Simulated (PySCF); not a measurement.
Isomers of C7H10F2, mass 132.075 u with the commonest isotopes. The calculation used PBE0/pcSseg-1 in PySCF (dipole) on a GFN2-xTB geometry, gas phase. One conformer each, none proved a minimum here; rigid rotors.

Problem. Order these by rotational constant C, largest first.
A. `[F:1][C@@H:2]1[CH2:3][CH2:4][C:5]2([CH2:6][CH2:7]2)[C@@H:8]1[F:9]` with F1–C2–C3–C4 -77°, C2–C3–C4–C5 -31°, C3–C4–C5–C6 155°, C4–C5–C6–C7 111°
B. `[CH3:1][CH2:2]/[CH:3]=[C:4](/[CH:5]=[CH:6]/[F:7])[CH2:8][F:9]` with C1–C2–C3–C4 103°, C3–C4–C5–C6 -174°, C3–C4–C8–F9 116°
C. `FC1(F)CC[C@H]2C[C@@H]1C2`

Solution. C (1462 MHz), A (1181 MHz), B (637.1 MHz).

Problem. Order these by radius of gyration √(Σ m r²/M), largest first.
A. `C1CC(F)(F)[C@H]2C[C@@H]1C2`
B. `[F:1][C@@H:2]1[CH2:3][CH2:4][C:5]2([CH2:6][CH2:7]2)[C@H:8]1[F:9]` with F1–C2–C3–C4 -83°, C2–C3–C4–C5 -37°, C3–C4–C5–C6 -118°, C4–C5–C6–C7 -111°
C. `[F:1][C@@H:2]1[CH2:3][CH2:4][C:5]2([CH2:6][CH2:7]2)[C@@H:8]1[F:9]` with F1–C2–C3–C4 -77°, C2–C3–C4–C5 -31°, C3–C4–C5–C6 155°, C4–C5–C6–C7 111°
D. `[CH3:1][CH2:2]/[CH:3]=[C:4](/[CH:5]=[CH:6]/[F:7])[CH2:8][F:9]` with C1–C2–C3–C4 103°, C3–C4–C5–C6 -174°, C3–C4–C8–F9 116°

Solution. D (2.489 Å), B (1.940 Å), C (1.906 Å), A (1.809 Å).

Problem. Order these by out-of-plane moment Σ m c² = (Ia + Ib − Ic)/2, smallest first.
A. `[CH3:1][CH2:2]/[CH:3]=[C:4](/[CH:5]=[CH:6]/[F:7])[CH2:8][F:9]` with C1–C2–C3–C4 103°, C3–C4–C5–C6 -174°, C3–C4–C8–F9 116°
B. `[F:1][C@@H:2]1[CH2:3][CH2:4][C:5]2([CH2:6][CH2:7]2)[C@H:8]1[F:9]` with F1–C2–C3–C4 -83°, C2–C3–C4–C5 -37°, C3–C4–C5–C6 -118°, C4–C5–C6–C7 -111°
C. `FC1(F)CC[C@H]2C[C@@H]1C2`
D. `[F:1][C@@H:2]1[CH2:3][CH2:4][C:5]2([CH2:6][CH2:7]2)[C@@H:8]1[F:9]` with F1–C2–C3–C4 -77°, C2–C3–C4–C5 -31°, C3–C4–C5–C6 155°, C4–C5–C6–C7 111°

Solution. A (25.33 u·Å²), D (51.70 u·Å²), B (66.82 u·Å²), C (86.30 u·Å²).

| SMILES | point group | Ia (u·Å²) | Ib (u·Å²) | Ic (u·Å²) | κ | μa (D) | μb (D) | μc (D) |
| --- | --- | --- | --- | --- | --- | --- | --- | --- |
| F[C@@H]1CCC2(CC2)[C@@H]1F | C1 | 210.41 | 321.09 | 428.10 | -0.36 | 0.64 | 2.23 | 1.78 |
| CC/C=C(/C=C/F)CF | C1 | 190.03 | 653.84 | 793.20 | -0.87 | 2.77 | 0.42 | 0.93 |
| FC1(F)CC[C@H]2C[C@@H]1C2 | C1 | 191.92 | 326.44 | 345.75 | -0.85 | 2.62 | 0.40 | 0.36 |
| F[C@@H]1CCC2(CC2)[C@H]1F | C1 | 206.85 | 357.06 | 430.28 | -0.62 | 0.77 | 1.20 | 0.63 |

Timing: 4 timed runs behind this (PBE0/pcSseg-1 NMR shielding; inputs of 19 atoms) took 43 to 75 s of wall time each, on one thread of Arm Neoverse N1 (where recorded). Some hosts were shared with other jobs.
